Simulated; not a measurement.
Ru4+, 40 electrons, occupied as [Kr] 4d4.

All-electron calculation, Dirac Kohn-Sham, AM05, spin-unpolarised, spherical densities, point nucleus; open shells are shared between the two j in proportion to 2j + 1. Program: a radial shooting solver on a logarithmic mesh with Libxc functionals.

Energy parts (eV):
part                       energy
total                 -123092.762
kinetic                128073.251
electron-nucleus      -295836.093
Hartree                 48144.735
exchange-correlation    -3474.655

Orbitals (lengths in bohr, moments of r in powers of bohr; <r^-3> diverges for s and p1/2):
orbital  occ.  eigenvalue (eV)   <1/r>  <r^-3>
1s1/2       2        -21951.61   45.84       -
2s1/2       2        -3201.607   10.48       -
2p1/2       2        -2963.408   10.47       -
2p3/2       4        -2832.744   9.915    2797
3s1/2       2        -606.5045   3.622       -
3p1/2       2        -514.1248   3.526       -
3p3/2       4        -491.9172   3.392   482.3
3d3/2       4        -328.1484   3.218   72.15
3d5/2       6        -323.8136   3.183   68.45
4s1/2       2        -126.8691   1.373       -
4p1/2       2         -98.7553   1.262       -
4p3/2       4         -95.1439   1.223   78.67
4d3/2     1.6         -52.1189  0.9673   7.868
4d5/2     2.4         -51.6561  0.9588   7.442
5s1/2       0         -39.0692  0.5587       -
5p1/2       0         -31.7027  0.4955       -
5p3/2       0         -31.0557  0.4849   14.20

The highest occupied level is 4d5/2 at -51.656 eV. The density falls to 0.001 e/bohr^3 at r = 3.00 bohr. Summed over all electrons, <r^2> = 22.62 bohr^2, which gives a Langevin (diamagnetic) susceptibility term of -17.9 x 10^-6 cm^3/mol.

The run behind this needed 0.14 s of wall time on one thread (processor not recorded).
